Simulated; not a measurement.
Results of a calculation; reference values are marked as such.
The berkelium ion Bk+ inside a hard spherical wall (all orbitals vanish at R), configuration held at [Rn] 5f9 7s1 and not refilled when levels cross. Code: a radial shooting solver on a logarithmic mesh with Libxc functionals. Model: scalar-relativistic Kohn-Sham, r2SCAN, spin-polarised, spherical densities, finite nucleus; open shells are filled with parallel spins first (spin-orbit coupling, left out, can overturn this in heavy ions); meta-GGA in the generalised Kohn-Sham scheme; Fermi nuclear charge, rms radius 5.82 fm (estimated from 0.836 A^(1/3) + 0.57 fm). Eigenvalues in eV for spin up, with the zero of energy where the potential of the charges vanishes at infinity; a dash marks a level that is unbound or too diffuse for the functional's potential to be trusted. A positive occupied level is held by the wall or, in an anion where self-interaction has pushed it up, behind a barrier. The pressure on the wall is -dE/dV.

| R (bohr) | E (hartree) | kinetic (hartree) | e(6s) | e(6p) | e(5f) | e(7s) | e(6d, empty) | e(7p, empty) | pressure (GPa) |
|---|---|---|---|---|---|---|---|---|---|
| free | -32051.8420 | 38549.239 | -63.337 | -31.911 | -11.446 | -9.756 | -6.820 | -5.087 | 0 |
| 15 | -32051.8420 | 38549.239 | -63.337 | -31.911 | -11.446 | -9.756 | -6.820 | -5.087 | < 0.0001 |
| 10 | -32051.8418 | 38549.241 | -63.325 | -31.899 | -11.434 | -9.746 | -6.809 | -5.028 | 0.00572 |
| 8 | -32051.8394 | 38549.267 | -63.224 | -31.802 | -11.335 | -9.635 | -6.703 | -4.609 | 0.125 |
| 7 | -32051.8326 | 38549.321 | -63.041 | -31.630 | -11.157 | -9.379 | -6.497 | -3.862 | 0.556 |
| 5 | -32051.7339 | 38549.881 | -61.757 | -30.469 | -9.865 | -6.436 | -4.708 | 2.429 | 12.7 |
| 3.5 | -32050.9223 | 38554.030 | -56.612 | -25.564 | -4.179 | 10.205 | 3.910 | 29.068 | 295 |
| 3 | -32049.5986 | 38560.407 | -51.050 | -19.435 | 2.289 | 30.187 | 13.944 | 56.627 | 1100 |
| 2.5 | -32045.6776 | 38577.668 | -38.850 | -4.397 | 16.118 | 75.902 | 37.068 | 114.66 | 4940 |
| 2 | -32032.2907 | 38630.707 | -6.460 | 38.199 | 47.888 | 191.26 | 97.897 | 251.70 | 28300 |
| 1.5 | -31974.4960 | 38839.005 | 113.85 | 192.78 | 137.28 | 536.60 | 292.81 | 640.44 | 245000 |

Cost: 11 timed runs behind this took 0.27 to 0.35 s of wall time each (median 0.3 s), on one thread (processor not recorded).
